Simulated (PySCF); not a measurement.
C$_{2}$H$_{5}$FZn, singlet, at a GFN2-xTB geometry (such geometries of metal compounds can be far from the true shape); B3LYP/6-31G, IEF-PCM(water) (PySCF).

A correct input:

PySCF was given this input:
```python
from pyscf import gto, scf, dft, solvent

mol = gto.Mole()
mol.atom = '''
    Zn    0.352195   -0.068929    0.550990
    F     0.484897    1.629140    0.884374
    C    -0.496759   -1.212514   -0.872706
    C    -1.160853   -0.257813   -1.851473
    H    -1.231704   -1.884275   -0.440678
    H     0.249947   -1.815804   -1.379191
    H    -0.435879    0.413173   -2.310317
    H    -1.927476    0.344241   -1.365503
    H    -1.639148   -0.829756   -2.648295
'''
mol.basis = '6-31g'
mol.charge = 0
mol.spin = 0
mol.verbose = 4
mol.build()

mf = dft.RKS(mol)
mf.xc = 'b3lyp'
mf = mf.PCM()
mf.with_solvent.method = 'IEF-PCM'
mf.with_solvent.eps = 78.3553
mf.kernel()
```

It converges to -1958.18964 Eh.

Edit:
```diff
 mf.with_solvent.method = 'IEF-PCM'
-mf.with_solvent.eps = 78.3553
+mf.with_solvent.eps = 'water'
 mf.kernel()
```

Task: What does the program do after this edit?

Result: Eps was given the solvent's name. The program stops before any SCF cycle: `TypeError: unsupported operand type(s) for -: 'str' and 'float'`.

Edit:
```diff
 mf.with_solvent.method = 'IEF-PCM'
-mf.with_solvent.eps = 78.3553
+mf.with_solvent.eps = 1.78
 mf.kernel()
```

Task: What does the program do after this edit?

Result: The optical dielectric constant of water was typed for the static one. The run ends without an error, but with the wrong result: -1958.17233 Eh against -1958.18964 Eh for the correct input (10.87 kcal/mol).
